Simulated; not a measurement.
## Abstraction of Cl: C4H9Cl + CH7Si2 → C4H9 + CH7ClSi2

Gas-phase species: C4H9Cl (2-chlorobutane) `CCC(C)Cl`, singlet; CH7Si2 `[SiH2]C[SiH3]`, doublet; C4H9 `C[CH]CC`, doublet; CH7ClSi2 `[SiH3]C[SiH2]Cl`, singlet. A radical takes Cl: the energy is the difference in strength between the C–Cl bond broken and the Si–Cl bond made.

Shapes, held fixed at every level: PBE0-D4/def2-TZVP. Flexible molecules stand in one conformer, not always the lowest. Programs: an electronic-structure code. The zero-point and thermal change to 298 K, harmonic and unscaled (PBE0-D4/def2-TZVP), is -4.6 kJ/mol.

Question: Estimate ΔH(298 K) of this reaction.

Answer: The highest level, CCSD(T)/CBS estimate, gives ΔH(298 K) = -111.6 kJ/mol; the levels span -124.1 to -90.8. The column of differences is taken from that level and isn't an error. No measured value is set beside it here. Open shells run unrestricted. The CBS estimate extrapolates MP2 from def2-TZVPP and def2-QZVPP and adds CCSD(T) − MP2 in the triple-zeta set, cores frozen.

```
                level                   kind  ΔH(298 K) (kJ/mol)  less CCSD(T)/CBS estimate
         MP2/def2-SVP    perturbation theory               -91.3                      +20.3
     SPW92/def2-TZVPP                    LDA               -90.8                      +20.8
   PBE0-D4/def2-TZVPP          global hybrid              -111.3                       +0.3
r2SCAN0-D4/def2-TZVPP          global hybrid              -124.1                      -12.5
     CCSD(T)/def2-SVP  coupled cluster or CI               -96.0                      +15.6
   CCSD(T)/def2-TZVPP  coupled cluster or CI              -108.3                       +3.3
 CCSD(T)/CBS estimate  coupled cluster or CI              -111.6                        0.0
```

Run times: 28 timed runs behind this (inputs of 10 to 14 atoms) needed 1.4 s to 24 min of wall time each (median 8.8 s), on 4 threads of various Arm Neoverse and Intel Xeon processors (where recorded). For example: PBE0-D4/def2-TZVPP single point (4 runs), 1.7 to 5.5 s each; r2SCAN0-D4/def2-TZVPP single point (4 runs), 2.7 to 9 s each; MP2/def2-QZVPP single point (4 runs), 9 to 34 s each; CCSD(T)/def2-TZVPP single point (4 runs), 50 s to 24 min each. Each time covers all that its run computed. Some hosts were shared, so the times are rough. The program was a development build.
